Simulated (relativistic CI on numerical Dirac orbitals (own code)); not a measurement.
## What each ingredient does to the levels of Es⁸⁰⁺

Base calculation: Dirac-Coulomb-Breit CI, orbitals from a KLI potential per configuration, a model potential for QED, unscaled Slater integrals.

CI space (outside the closed core [Ne]): 3s2.3p6.3d, 3s2.3p5.3d2, 3s.3p6.3d2, 3s2.3p6.4s, 3s2.3p6.4p, 3s2.3p6.4d, 3s2.3p5.3d.4s, 3s2.3p6.4f, 3s2.3p5.3d.4p, 3s2.3p5.3d.4d, 3s2.3p5.3d.4f, 3s.3p6.3d.4s, 3s2.3p6.5s, 3s.3p6.3d.4p, 3s2.3p6.5p, 3p6.3d2.4p, 3s2.3p6.5d, 3s2.3p6.5f, 3s2.3p6.5g, 3s.3p6.3d.4d, 3s.3p6.3d.4f, 3p6.3d3, 3p5.3d4, 3p5.3d3.4s, 3p6.3d2.4s, 3p5.3d2.4s2, 3p6.3d2.4d, 3p5.3d3.4d, 3p5.3d2.4s.4d. Double excitations out of closed p, d and f shells are left out; levels of such configurations are missing from the list, as are those of other unlisted configurations, and high levels can miss mixing partners. These lack a partner that the ground configuration has and come out too high: 3s2.3p5.3d.4p, 3s2.3p5.3d.4f.

Variants: (1) QED terms removed. Shifts of the energy above 3s2.3p6.3d 2D_3/2, in eV, for the lowest level and the first level of each name with at least 55 % of one term (blank where a level changes its place among those of its configuration and J or its character, or is not in the variant):

| Level | Base | Δ(1) |
| --- | --- | --- |
| 3s2.3p6.3d 2D_3/2 | 0.00 | 0.00 |
| 3s2.3p6.3d 2D_5/2 | 298.26 | -0.65 |
| 3s2.3p5.3d2 4D°_1/2 | 381.45 | +3.21 |
| 3s2.3p5.3d2 4G°_9/2 | 667.39 | +2.59 |
| 3s2.3p5.3d2 2H°_11/2 | 682.40 | +2.59 |
| 3s2.3p5.3d2 2G°_9/2 | 708.98 | +2.59 |
| 3s2.3p5.3d2 2F°_5/2 | 746.08 | +2.59 |
| 3s2.3p5.3d2 2P°_1/2 | 754.36 | +2.60 |
| 3s2.3p5.3d2 4G°_11/2 | 963.81 | +1.96 |
| 3s2.3p5.3d2 2H°_9/2 | 2157.41 | +2.54 |
| 3s.3p6.3d2 4F_3/2 | 2207.12 | +15.84 |
| 3s.3p6.3d2 4F_7/2 | 2500.19 | +15.21 |
| 3s.3p6.3d2 4P_3/2 | 2515.82 | +15.21 |
| 3s.3p6.3d2 2G_9/2 | 2523.79 | +15.21 |
| 3s.3p6.3d2 2F_5/2 | 2529.31 | +15.23 |
| 3s.3p6.3d2 2G_7/2 | 2536.99 | +15.22 |
| 3s.3p6.3d2 2P_1/2 | 2550.09 | +15.23 |
| 3s.3p6.3d2 4F_9/2 | 2798.84 | +14.58 |

At this charge energies of transitions that change n are usually good to better than 1 %, and those within a shell (Δn = 0) to a few per cent.

Ionisation energy from the two ground configurations alone: base 11011.9 eV. The NIST ASD value (theoretical) is 11010 eV.

LS names give the leading component of a level, which can be under half, so a name can repeat, a term be missing and a line seem to break the LS rules.

Timing: of two timed runs behind this, the shorter took 2.1 s of wall time and the longer 3.3 s, on one thread of Intel Xeon Platinum 8375C (Ice Lake). The hosts were shared with other jobs, which can slow a run.
